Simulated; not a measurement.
Species: Hs3+. Configuration: [Rn] 5f14 6d3.75 7s1 7p0.25 (fractional occupations, a model configuration).

Method: scalar-relativistic Kohn-Sham, PBEsol, spin-polarised, spherical densities, point nucleus; open shells are filled with parallel spins first (spin-orbit coupling, left out, can overturn this in heavy ions); computed with a radial shooting solver on a logarithmic mesh with Libxc functionals.

Energy parts (hartree):
| part | energy |
|---|---|
| total | -42613.2378 |
| kinetic | 55449.4992 |
| electron-nucleus | -112648.5873 |
| Hartree | 15213.1709 |
| exchange-correlation | -627.3206 |

Orbitals (lengths in bohr, moments of r in powers of bohr):
| orbital | occ. | eigenvalue (hartree) | <r^4> |
|---|---|---|---|
| 1s up | 1 | -6436.256 | 7.701e-08 |
| 1s down | 1 | -6436.255 | 7.701e-08 |
| 2s up | 1 | -1288.142 | 9.629e-06 |
| 2s down | 1 | -1288.138 | 9.629e-06 |
| 2p up | 3 | -986.8043 | 0.00001108 |
| 2p down | 3 | -986.7998 | 0.00001108 |
| 3s up | 1 | -342.2035 | 0.0003420 |
| 3s down | 1 | -342.2013 | 0.0003420 |
| 3p up | 3 | -261.5086 | 0.0004877 |
| 3p down | 3 | -261.5064 | 0.0004877 |
| 3d up | 5 | -209.8575 | 0.0003893 |
| 3d down | 5 | -209.8541 | 0.0003893 |
| 4s up | 1 | -96.36175 | 0.006456 |
| 4s down | 1 | -96.35752 | 0.006456 |
| 4p up | 3 | -70.27307 | 0.01020 |
| 4p down | 3 | -70.26905 | 0.01020 |
| 4d up | 5 | -50.60253 | 0.01242 |
| 4d down | 5 | -50.59784 | 0.01242 |
| 4f up | 7 | -31.77189 | 0.01164 |
| 4f down | 7 | -31.76746 | 0.01163 |
| 5s up | 1 | -24.81661 | 0.09672 |
| 5s down | 1 | -24.80713 | 0.09673 |
| 5p up | 3 | -16.24846 | 0.1749 |
| 5p down | 3 | -16.23988 | 0.1748 |
| 5d up | 5 | -9.22602 | 0.3127 |
| 5d down | 5 | -9.21681 | 0.3113 |
| 5f up | 7 | -2.79285 | 1.005 |
| 5f down | 7 | -2.77163 | 0.9584 |
| 6s up | 1 | -5.10842 | 1.907 |
| 6s down | 1 | -5.06635 | 1.853 |
| 6p up | 3 | -2.95433 | 4.919 |
| 6p down | 3 | -2.87202 | 4.693 |
| 6d up | 3.75 | -1.32818 | 20.55 |
| 6d down | 0 | -1.20197 | 20.50 |
| 7s up | 1 | -1.30186 | 50.84 |
| 7s down | 0 | -1.16996 | 53.94 |
| 7p up | 0.25 | -0.84890 | 145.0 |

The highest occupied level is 7p up at -23.100 eV. The configuration is held as typed, so some empty levels lie below it. Summed over all electrons, <r^2> = 56.17 bohr^2, which gives a Langevin (diamagnetic) susceptibility term of -44.5 x 10^-6 cm^3/mol. The density falls to 0.001 e/bohr^3 at r = 3.85 bohr.

Cost: the calculation behind this took 0.42 s (wall time) on one thread (processor not recorded).
